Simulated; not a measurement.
Intended: C6H6, triplet (typed; the unrestricted solution is spin-contaminated), geometry from GFN2-xTB (a higher spin typed on purpose: for a closed-shell molecule this is an excited state), HF/3-21G.

The program was given this input:
Input:
```yaml
crystal:
  periodic: [false, false, false]
  atoms:
    - {symbol: C, position_ang: [-0.84506378, 1.12846096, 0.22175988]}
    - {symbol: C, position_ang: [-1.39443514, -0.06865515, -0.09830087]}
    - {symbol: C, position_ang: [-0.57097837, -1.20700359, -0.30573960]}
    - {symbol: C, position_ang: [0.82993445, -1.12351932, -0.08797213]}
    - {symbol: C, position_ang: [1.40682046, 0.06054851, 0.23221639]}
    - {symbol: C, position_ang: [0.60278941, 1.27193957, 0.08684995]}
    - {symbol: H, position_ang: [-1.44888616, 1.98096673, 0.49236662]}
    - {symbol: H, position_ang: [-2.46819299, -0.19836118, -0.08793953]}
    - {symbol: H, position_ang: [-1.03058254, -2.17716369, -0.40813274]}
    - {symbol: H, position_ang: [1.40885967, -2.03697827, -0.06993663]}
    - {symbol: H, position_ang: [2.44694749, 0.13344312, 0.51045673]}
    - {symbol: H, position_ang: [0.91745239, 1.92746746, -0.72969618]}
basis:
  gaussian:
    orbitals: 3-21G.json
hamiltonian:
  xc: hf
```
The basis file holds 3-21G in the JSON format of the Basis Set Exchange.

It wrote (shortened):

```
Functional definition: HF
900 factors; integrals over basis functions are off by at most 9.9e-4 eV
mean field evaluation 1: about -6237.9092 eV, gradient 2.5e1 eV
mean field evaluation 2: about -6238.4275 eV, gradient 2.5e1 eV
mean field evaluation 4: about -6240.3944 eV, gradient 2.2e0 eV
mean field evaluation 8: about -6240.4082 eV, gradient 1.8e-1 eV
mean field -6240.40840315 eV, -229.3307789148 hartree, gradient 5.2e-5 eV, S^2 0.000000; 0 other end points of the search recorded, 0 dependent functions left out
reference -6240.40840315 eV, -229.3307789148 hartree; 21, 21 occupied and 45, 45 virtual orbitals, 900 factors
Total energy: -6240.40840315 eV, -229.3307789148 hartree
```

### Question
Find the mistake and give the fix.

### Answer
The magnetization block was left out for an open shell. The run ends without an error, but with the wrong result: -229.33078 Eh against -229.30842 Eh for the correct input (-14.03 kcal/mol). Signs: <S^2> 0.00 in place of 2.38. Mend: spin_polarized with the unpaired electrons.
```diff
   xc: hf
+magnetization: {spin_polarized: true, initial_magnetization: 2}
```
